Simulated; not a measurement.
Reactions of CH₈AlBSi₂ (`[AlH2][CH]1[SiH2]B1[SiH3]`).

Program: an electronic-structure code. Geometries: PBE0-D4/def2-TZVP. ΔE: electronic, gas phase. CCSD(T)/CBS is the MP2 limit (def2-TZVPP, def2-QZVPP) plus CCSD(T) − MP2 in def2-TZVPP, frozen cores. This one scheme is used for every species, atoms too. DFT in def2-TZVPP. No spin–orbit coupling; open shells (•) take unrestricted orbitals. Spin–orbit coupling would lower the free atoms: a little for Al, B, C, Si. Bonds to Br are less sure, by a few kJ/mol each and by 10 to 20 or more in all where they break to atoms, as the def2 sets lack core-valence functions. Scalar relativity is left out up to krypton. One conformer a species, not always the lowest. Close contacts that the SMILES don't draw, and that count in the energies: H···Al 1.99 Å in `[AlH2][CH]1[SiH2]B1[SiH3]`.

```json
{"reaction": "`[AlH2][CH]1[SiH2]B1[SiH3]` + `CC(C)N` → `CC(C)[NH][AlH2]` + `[SiH3]B1C[SiH2]1`", "PBE0-D4 (kcal/mol)": "0.6", "ωB97X-V (kcal/mol)": "-1.9", "ωB97M-V (kcal/mol)": "-1.6", "MP2/CBS(def2) (kcal/mol)": "-0.8"}
{"reaction": "`[AlH2][CH]1[SiH2]B1[SiH3]` + trisilane → `[AlH2][SiH]([SiH3])[SiH3]` + `[SiH3]B1C[SiH2]1`", "PBE0-D4 (kcal/mol)": "15.8", "ωB97X-V (kcal/mol)": "16.7", "ωB97M-V (kcal/mol)": "18.0", "MP2/CBS(def2) (kcal/mol)": "18.8"}
{"reaction": "`[AlH2][CH]1[SiH2]B1[SiH3]` + `N=CO` → `N=C[O][AlH2]` + `[SiH3]B1C[SiH2]1`", "PBE0-D4 (kcal/mol)": "-3.4", "ωB97X-V (kcal/mol)": "-7.0", "ωB97M-V (kcal/mol)": "-6.6", "MP2/CBS(def2) (kcal/mol)": "-6.0"}
{"reaction": "`[AlH2][CH]1[SiH2]B1[SiH3]` + H₂ → `[SiH3]B1C[SiH2]1` + `[AlH3]`", "PBE0-D4 (kcal/mol)": "19.5", "ωB97X-V (kcal/mol)": "16.7", "ωB97M-V (kcal/mol)": "17.8", "MP2/CBS(def2) (kcal/mol)": "21.1"}
{"reaction": "`[AlH2][CH]1[SiH2]B1[SiH3]` + HBr → `[AlH2][Br]` + `[SiH3]B1C[SiH2]1`", "PBE0-D4 (kcal/mol)": "-16.5", "ωB97X-V (kcal/mol)": "-18.6", "ωB97M-V (kcal/mol)": "-18.2", "MP2/CBS(def2) (kcal/mol)": "-18.2"}
{"reaction": "`[AlH2][CH]1[SiH2]B1[SiH3]` + silanol → `[AlH2][O][SiH3]` + `[SiH3]B1C[SiH2]1`", "PBE0-D4 (kcal/mol)": "-14.0", "ωB97X-V (kcal/mol)": "-17.7", "ωB97M-V (kcal/mol)": "-17.2", "MP2/CBS(def2) (kcal/mol)": "-16.5"}
{"reaction": "`[AlH2][CH]1[SiH2]B1[SiH3]` → Al• + B• + C• + 8 H• + 2 Si•", "PBE0-D4 (kcal/mol)": "972.0", "ωB97X-V (kcal/mol)": "979.8", "ωB97M-V (kcal/mol)": "975.9", "MP2/CBS(def2) (kcal/mol)": "975.8"}
{"reaction": "`[AlH2][CH]1[SiH2]B1[SiH3]` + `O[SiH2]O` → `O[SiH2][O][AlH2]` + `[SiH3]B1C[SiH2]1`", "PBE0-D4 (kcal/mol)": "-13.5", "ωB97X-V (kcal/mol)": "-17.2", "ωB97M-V (kcal/mol)": "-16.7", "MP2/CBS(def2) (kcal/mol)": "-16.0"}
```

**Question.** Give the CCSD(T)/CBS values in the same order. (Estimate.)

**Answer.** Computed: -1.2, 17.1, -6.7, 18.8, -18.1, -16.9, 972.0, -16.5 kcal/mol.

Largest T1 diagnostic: 0.018, for Al•.

Wall-clock times of runs on species here (2 to 15 atoms): PBE0-D4/def2-TZVPP single point (16 runs), 0.05 to 4.9 s each; wB97X-V/def2-TZVPP single point (16 runs), 0.15 to 13 s each; wB97M-V/def2-TZVPP single point (16 runs), 0.15 to 19 s each; PBE0-D4/def2-TZVP relaxation (16 runs), 0.15 s to 1.9 min each; CCSD(T)/def2-TZVPP single point (16 runs), 0.1 s to 17 min each; PBE0-D4/def2-TZVP vibrational analysis (15 runs), 0.15 s to 4.3 min each. They ran on 2 to 4 threads of various AMD EPYC, Arm Neoverse and Intel Xeon processors (where recorded). Some hosts were shared with other jobs. The program was a development build.
